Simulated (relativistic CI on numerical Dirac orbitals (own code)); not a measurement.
# Sg⁵⁶⁺: computed level list

Computed by Dirac-Coulomb-Breit CI, separate exchange-only KLI orbitals for each configuration, model QED (radiative potential, 1s self-energy scaled to tabulated hydrogen-like ionisation energies), unscaled Slater integrals (own radial code, finite nucleus).

Configurations in the expansion (outside the closed core [Ar] 3d10): 4s2.4p6.4d10.4f4, 4s2.4p6.4d10.4f3.5s, 4s2.4p5.4d10.4f5, 4s2.4p6.4d10.4f2.5s2, 4s.4p6.4d10.4f5, 4s2.4p6.4d10.4f2.5s.5p, 4s2.4p6.4d10.4f3.5d, 4s2.4p6.4d9.4f3.5s2, 4s2.4p6.4d10.4f2.5p2, 4s2.4p6.4d10.4f3.6s. Levels of other configurations are missing.

```csv
No.,Configuration,Term,J,E (cm⁻¹),%,Landé g,Lifetime (s)
41,4s2.4p6.4d10.4f4,1I,6,594065,34,1.057,5.74e-06
42,4s2.4p6.4d10.4f4,1N,10,604871,57,1.034,8.89e-04
43,4s2.4p6.4d10.4f4,3H,4,620053,40,1.092,3.20e-06
44,4s2.4p6.4d10.4f4,3H,5,626601,28,1.044,5.10e-06
45,4s2.4p6.4d10.4f4,3K,6,628334,40,1.068,3.78e-06
46,4s2.4p6.4d10.4f4,3H,5,642250,33,1.102,4.58e-06
47,4s2.4p6.4d10.4f4,5D,2,643571,50,1.235,2.20e-06
48,4s2.4p6.4d10.4f4,3G,4,646534,52,0.992,5.05e-06
49,4s2.4p6.4d10.4f4,3G,3,649533,43,0.971,4.25e-06
50,4s2.4p6.4d10.4f4,5D,3,651602,36,1.160,5.33e-06
51,4s2.4p6.4d10.4f4,1L,8,655129,53,1.043,1.72e-05
52,4s2.4p6.4d10.4f4,5D,0,667607,57,,1.32e-06
53,4s2.4p6.4d10.4f4,3K,7,668840,56,1.060,6.34e-06
54,4s2.4p6.4d10.4f4,3H,5,696343,43,1.014,4.84e-06
55,4s2.4p6.4d10.4f4,1I,6,700599,47,1.027,1.78e-05
56,4s2.4p6.4d10.4f4,3G,3,701263,35,1.022,2.91e-06
57,4s2.4p6.4d10.4f4,3G,4,710206,32,1.037,5.56e-06
58,4s2.4p6.4d10.4f4,3P,2,715846,35,1.116,9.53e-06
59,4s2.4p6.4d10.4f4,3P,1,729856,47,1.105,2.53e-06
60,4s2.4p6.4d10.4f4,3K,7,745967,46,1.063,1.12e-06
61,4s2.4p6.4d10.4f4,3H,4,761806,36,0.989,2.37e-06
62,4s2.4p6.4d10.4f4,5I,8,763776,47,1.089,1.59e-06
63,4s2.4p6.4d10.4f4,3F,2,777400,49,1.031,1.79e-06
64,4s2.4p6.4d10.4f4,3H,6,788593,60,1.142,3.54e-06
65,4s2.4p6.4d10.4f4,3L,9,807110,73,1.075,2.68e-06
66,4s2.4p6.4d10.4f4,3G,4,809539,35,1.061,1.47e-06
67,4s2.4p6.4d10.4f4,5F,5,812905,24,1.101,1.20e-06
68,4s2.4p6.4d10.4f4,3D,1,815585,56,0.702,1.30e-06
69,4s2.4p6.4d10.4f4,3F,3,818304,40,1.187,1.52e-06
70,4s2.4p6.4d10.4f4,3F,2,824962,37,1.225,1.58e-06
```

Energies count from the lowest computed level; lifetimes are radiative, by E1, M1, E2, M2 decay to levels of this space only.

The mean weight of the leading LS term, summed over parents, in these 30 levels is 44 %, and that of the leading jj configuration (from the same eigenvectors) 92 %, so jj coupling describes them better and the LS labels are nominal.

At this charge energies of transitions that change n are usually good to better than 1 %, and those within a shell (Δn = 0) to a few per cent.

LS names give the leading component of a level, which can be under half, so a name can repeat, a term be missing and a line seem to break the LS rules.

Time and hardware: the run behind this took 3 s on one thread (processor not recorded).
